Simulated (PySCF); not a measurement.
C3H9ClGe, charge +1, doublet, at a GFN2-xTB geometry (a state made from the parent by changing its charge; the spin is typed, not shown lowest); M06/3-21G in PySCF.

Starting point, a job that works:

The PySCF input:
```python
from pyscf import gto, scf, dft

mol = gto.M(
    atom='''
C    -0.798328    1.633505   -1.142584
Ge   -0.070271    0.027701   -0.232313
C     1.636868   -0.803496   -1.045291
C    -1.240635   -1.673547   -0.278644
Cl    0.355496    0.406074    1.795148
H    -1.012996    1.422703   -2.187542
H    -1.714507    1.952906   -0.647245
H    -0.077257    2.447950   -1.083454
H     1.967005   -1.623999   -0.416333
H     1.401045   -1.139362   -2.049795
H     2.362689    0.005050   -1.054268
H    -1.356450   -1.973127   -1.315121
H    -2.188387   -1.371029    0.158266
H    -0.763346   -2.449557    0.311109
''',
    basis='3-21g',
    charge=1,
    spin=1,
    verbose=4,
)

mf = dft.UKS(mol)
mf.xc = 'm06'
mf.kernel()
```

It converges to -2643.61592 Eh.

Edit:
```diff
     charge=1,
-    spin=1,
+    spin=3,
 )
```

Question: What happens when this is run?

Answer: The spin was typed as 3, another state of the same parity. The run ends without an error, but with the wrong result: -2643.37353 Eh against -2643.61592 Eh for the correct input (152.1 kcal/mol). Signs: electrons (alpha, beta) 39, 36 in place of 38, 37; <S^2> 3.77 in place of 0.76.

Edit:
```diff
     atom='''
-C    -0.798328    1.633505   -1.142584
-Ge   -0.070271    0.027701   -0.232313
-C     1.636868   -0.803496   -1.045291
-C    -1.240635   -1.673547   -0.278644
-Cl    0.355496    0.406074    1.795148
-H    -1.012996    1.422703   -2.187542
-H    -1.714507    1.952906   -0.647245
-H    -0.077257    2.447950   -1.083454
-H     1.967005   -1.623999   -0.416333
-H     1.401045   -1.139362   -2.049795
-H     2.362689    0.005050   -1.054268
-H    -1.356450   -1.973127   -1.315121
-H    -2.188387   -1.371029    0.158266
-H    -0.763346   -2.449557    0.311109
+C    -0.79832836    1.63350543   -1.14258380
+Ge   -0.07027058    0.02770126   -0.23231321
+C     1.63686824   -0.80349619   -1.04529117
+C    -1.24063450   -1.67354742   -0.27864399
+Cl    0.35549585    0.40607379    1.79514818
+H    -1.71450687    1.95290625   -0.64724483
+H    -0.07725723    2.44795046   -1.08345391
+H     1.96700529   -1.62399928   -0.41633254
+H     1.40104496   -1.13936210   -2.04979491
+H     2.36268877    0.00504959   -1.05426793
+H    -1.35645007   -1.97312739   -1.31512114
+H    -2.18838683   -1.37102865    0.15826585
+H    -0.76334571   -2.44955723    0.31110930
 ''',
```

Question: Predict the outcome of the edited job.

Answer: The line of atom 6 (H) was lost. The program stops before any SCF cycle: `RuntimeError: Electron number 74 and spin 1 are not consistent`.

Edit:
```diff
 mf = dft.UKS(mol)
-mf.xc = 'm06'
+mf0 = mf
+mf = mf0.density_fit(auxbasis='def2-universal-jkfit')
+mf0.xc = 'm06'
 mf.kernel()
```

Question: Predict the outcome of the edited job.

Answer: xc was set on the first object after density_fit() had made a second one. The run ends without an error, but with the wrong result: -2637.98393 Eh against -2643.61592 Eh for the correct input (5.63 Eh). Signs: functional in use LDA,VWN in place of m06; <S^2> 0.75 in place of 0.76.

Edit:
```diff
     basis='3-21g',
-    charge=1,
+    charge=2,
     spin=1,
```

Question: Predict the outcome of the edited job.

Answer: The charge was typed as 2. The program stops before any SCF cycle: `RuntimeError: Electron number 74 and spin 1 are not consistent`.
